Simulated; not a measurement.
A nudged elastic band was laid between two geometries of CH₈ClPSi₂ (13 atoms, charge 0, multiplicity 1).

All numbers below come from RKS PBE-D4/cc-pVDZ.

```yaml
movable_images: 5
climbing_image: yes
spring: 5.0 eV/Å²
optimiser: quadratic models (default)
start_path: IDPP
force_threshold: 0.05 eV/Å
iteration_limit: 60
end_points: relaxed
```

Initial state:

```xyz
13
Properties=species:S:1:pos:R:3
P -0.628 2.645 1.692
Si -0.979 1.055 0.071
Si 0.697 -0.597 0.077
C 0.334 -2.014 -1.166
Cl 0.101 -1.327 -2.831
H -0.301 1.665 2.706
H 0.762 2.819 1.325
H -2.330 0.429 0.335
H -1.038 1.773 -1.255
H 2.029 0.024 -0.273
H 0.800 -1.206 1.460
H 1.167 -2.742 -1.223
H -0.594 -2.560 -0.903
```

Final state:

```xyz
13
Properties=species:S:1:pos:R:3
P -0.028 2.572 1.678
Si -0.617 1.109 0.008
Si 0.917 -0.680 0.032
C 0.315 -2.086 -1.126
Cl 0.016 -1.425 -2.791
H -0.492 1.681 2.719
H -1.291 3.278 1.627
H -2.022 0.565 0.156
H -0.524 1.854 -1.301
H 2.282 -0.225 -0.421
H 1.038 -1.255 1.429
H 1.064 -2.897 -1.224
H -0.638 -2.526 -0.772
```

**Question.** Which bonds break or form, and what moves?

**Answer.** No bond is made or broken. The height of P1 over the plane of its neighbours goes from 0.89 to -0.89 Å.

**Question.** Give the energies along the band, and the barrier.

**Answer.** The run converged. The highest image is number 3 of 0 to 6, 104.3 kJ/mol above the first end and 102.4 kJ/mol above the last; the last end lies 1.9 kJ/mol above the first. A vibrational analysis at the climbing image gives one clearly imaginary mode, 707i cm⁻¹: a first-order saddle point.

```csv
image,path coordinate (Å),energy (kJ/mol),height of P1 over the plane of its neighbours (Å)
0,0.00,0.0,0.89
1,0.98,2.5,0.88
2,1.95,6.4,0.88
3,2.93,104.3,0.03
4,3.46,36.5,-0.55
5,3.99,4.8,-0.84
6,4.52,1.9,-0.89
```

**Question.** What is the geometry of the highest image?

**Answer.** 
```xyz
13
Properties=species:S:1:pos:R:3
P -0.118 2.233 1.731
Si -0.667 1.160 -0.115
Si 0.754 -0.716 -0.040
C -0.022 -2.137 -1.069
Cl -0.408 -1.509 -2.730
H 0.511 1.573 2.811
H -0.265 3.620 1.967
H -2.122 0.746 -0.201
H -0.365 2.051 -1.294
H 2.104 -0.370 -0.614
H 0.927 -1.190 1.388
H 0.663 -2.999 -1.193
H -0.971 -2.497 -0.625
```

**Question.** What are the harmonic wavenumbers there?

**Answer.** 707i, 32, 51, 85, 103, 149, 229, 363, 407, 477, 492, 502, 593, 614, 640, 690, 726, 749, 803, 878, 909, 991, 1063, 1131, 1358, 2094, 2119, 2142, 2160, 2473, 2519, 3007, 3077 cm⁻¹.

The band took 22 iterations and of the order of 9 core-minutes.

Run time: 4.8 min on 2 threads of Arm Neoverse V2 (shared host), peak memory 0.2 GiB.
